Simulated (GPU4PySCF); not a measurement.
Al2(mu-Me)2(OMe)4 (C₆H₁₈Al₂O₄), SMILES C[O][Al]([CH3])[O]C.C[O][Al]([CH3])[O]C (of the two monomers; the molecule is their bridged dimer), neutral, multiplicity 1.

Coordinates come from a ωB97X-D3(BJ)/def2-TZVP optimisation. The isomer is the one that the SMILES or the coordinates give; other isomers of the formula were not compared. Other conformers were not sampled.

Two levels are set side by side: PBE/def2-TZVPD (GPU4PySCF) and CAM-B3LYP/def2-TZVPD (GPU4PySCF). Same geometry, gas phase. Differences are taken from unrounded values.

```json
[
 {"quantity": "orbital gap (eV)", "CAM-B3LYP": "9.49", "PBE": "5.24", "PBE minus CAM-B3LYP": "-4.25"},
 {"quantity": "highest occupied level (eV)", "CAM-B3LYP": "-9.12", "PBE": "-6.09", "PBE minus CAM-B3LYP": "3.03"},
 {"quantity": "lowest empty level (eV)", "CAM-B3LYP": "0.38", "PBE": "-0.84", "PBE minus CAM-B3LYP": "-1.22"},
 {"quantity": "dipole moment (D)", "CAM-B3LYP": "0.95", "PBE": "0.80", "PBE minus CAM-B3LYP": "-0.15"},
 {"quantity": "mean polarisability (bohr³)", "CAM-B3LYP": "132.4", "PBE": "142.4", "PBE minus CAM-B3LYP": "10.0"}
]
```

Without exact exchange PBE keeps part of each electron's self-repulsion, which lifts occupied levels and narrows the gap. Loosely held outer electrons make PBE densities more polarisable. Differences between two approximate levels are no errors against the true value.
